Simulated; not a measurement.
All-electron atom: Gd V in [Xe] 4f6 (the NIST ground configuration).

Calculated with a radial shooting solver on a logarithmic mesh with Libxc functionals: scalar-relativistic Kohn-Sham, Wu-Cohen GGA, spin-polarised, spherical densities, finite nucleus; open shells are filled with parallel spins first (spin-orbit coupling, left out, can overturn this in heavy ions); Fermi nuclear charge, rms radius 5.1569 fm.

Energy parts (eV):
total: -306578.63
kinetic: 329156.63
electron-nucleus: -745117.96
Hartree: 116086.51
exchange-correlation: -6703.81

Orbitals (lengths in bohr, moments of r in powers of bohr):
| orbital | occ. | eigenvalue (eV) | <r^4> |
|---|---|---|---|
| 1s up | 1 | -50135.53 | 1.142e-06 |
| 1s down | 1 | -50135.53 | 1.142e-06 |
| 2s up | 1 | -8316.907 | 0.0001816 |
| 2s down | 1 | -8316.849 | 0.0001816 |
| 2p up | 3 | -7407.996 | 0.0001357 |
| 2p down | 3 | -7407.956 | 0.0001356 |
| 3s up | 1 | -1881.455 | 0.007044 |
| 3s down | 1 | -1878.994 | 0.007021 |
| 3p up | 3 | -1599.771 | 0.007385 |
| 3p down | 3 | -1597.329 | 0.007355 |
| 3d up | 5 | -1227.023 | 0.005902 |
| 3d down | 5 | -1225.136 | 0.005866 |
| 4s up | 1 | -418.0106 | 0.1715 |
| 4s down | 1 | -412.3644 | 0.1718 |
| 4p up | 3 | -324.9092 | 0.2236 |
| 4p down | 3 | -319.3266 | 0.2246 |
| 4d up | 5 | -195.9539 | 0.3458 |
| 4d down | 5 | -190.4914 | 0.3509 |
| 4f up | 6 | -55.5687 | 1.414 |
| 4f down | 0 | -50.6311 | 1.688 |
| 5s up | 1 | -92.2826 | 4.942 |
| 5s down | 1 | -89.6515 | 5.215 |
| 5p up | 3 | -68.0504 | 8.494 |
| 5p down | 3 | -66.0636 | 9.066 |
| 5d up | 0 | -37.7683 | 27.72 |
| 5d down | 0 | -36.7533 | 30.21 |
| 6s up | 0 | -32.0104 | 109.9 |
| 6s down | 0 | -31.5471 | 115.2 |

The highest occupied level is 4f up at -55.569 eV. Summed over all electrons, <r^2> = 31.95 bohr^2, which gives a Langevin (diamagnetic) susceptibility term of -25.3 x 10^-6 cm^3/mol. The electron density at the nucleus is 6.578e+05 e/bohr^3 (large components only). The density falls to 0.001 e/bohr^3 at r = 3.09 bohr. Spin moment in Bohr magnetons: 6. The spin density at the nucleus is 0.12 e/bohr^3 (1s 0.01, 2s -1.01, 3s -14.39, 4s 1.94, 5s 13.56).

Time and hardware: the run behind this took 0.35 s of wall time on one thread of Arm Neoverse N1. The host was shared with other jobs.
